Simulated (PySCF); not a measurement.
**Working out the electron affinity of Po**

Po⁻ [Xe] 4f14 5d10 6s2 6p5 (2P) → Po [Xe] 4f14 5d10 6s2 6p4 (3P). Computed with PySCF 2.14 in aug-cc-pVTZ-PP with one added diffuse shell each of d, f type with ECP60MDF (6s5p5d3f, 67 functions), with a scalar-relativistic core potential. Frozen: 5s2 5p6 5d10. Energies in hartree (1 hartree = 27.21139 eV):

```json
{"part": "UHF", "Po⁻ (lower)": "-236.759834", "Po (upper)": "-236.726168"}
{"part": "CCSD correlation", "Po⁻ (lower)": "-0.118079", "Po (upper)": "-0.088920"}
{"part": "(T)", "Po⁻ (lower)": "-0.004995", "Po (upper)": "-0.002652"}
```

Problem. What does Hartree-Fock give?

Solution. (-236.726168) − (-236.759834) = 0.033666 hartree = 0.916 eV.

Problem. What do CCSD and CCSD(T) give?

Solution. The CCSD correlation energies differ by 0.029159 hartree = 0.793 eV and the triples by 0.002343 hartree = 0.064 eV, so CCSD gives 1.709 eV and CCSD(T) 1.773 eV.
